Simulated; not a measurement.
Program: an electronic-structure code.

input.yaml

```yaml
crystal:
  periodic: [false, false, false]
  atoms:
    - { symbol: C, position_ang: [-1.67385, 0.234388, 0.870792] }
    - { symbol: Al, position_ang: [0.084823, 0.060806, 0.113865] }
    - { symbol: Al, position_ang: [1.811478, 1.659696, 0.011051] }
    - { symbol: C, position_ang: [0.387457, -1.718351, -0.580229] }
    - { symbol: Cl, position_ang: [-0.269468, -0.843189, -2.177011] }
    - { symbol: H, position_ang: [-2.122097, 1.218884, 0.67828] }
    - { symbol: H, position_ang: [-1.649452, 0.115636, 1.964288] }
    - { symbol: H, position_ang: [-2.375878, -0.518829, 0.488361] }
    - { symbol: H, position_ang: [1.663549, 3.052478, 0.570508] }
    - { symbol: H, position_ang: [3.153214, 1.354328, -0.606585] }
    - { symbol: H, position_ang: [1.376834, -2.110435, -0.874938] }
    - { symbol: H, position_ang: [-0.30961, -2.560513, -0.424282] }
magnetization:
  spin_polarized: true
basis:
  gaussian: { orbitals: STO-3G }
hamiltonian:
  xc: b3lyp
  dispersion: d4
md:
  timestep: 0.5
  n_steps: 25
  ensemble: nve
  temperature: 3000.0
  initial_velocities: maxwell_boltzmann
  seed: 418052
  friction: 0.01
```

Launched with:

```bash
$ dft run input.yaml --threads 1 --pin off --max-ram 2048MiB --backend cpu --events-out ev --progress --plain --runs-dir out
```

Q: What does the program answer?

A: The input was rejected before any iteration.

```
Error: invalid value for `md.friction`: only applies to ensemble: nvt_langevin or npt_langevin — drop it or switch ensemble
```

The B3LYP-D4/STO-3G dynamics run behind this (12 atoms in its input) lasted 0.02 s of wall time on one thread of Arm Neoverse V2. The host was shared, so the time is rough. The program was a development build.
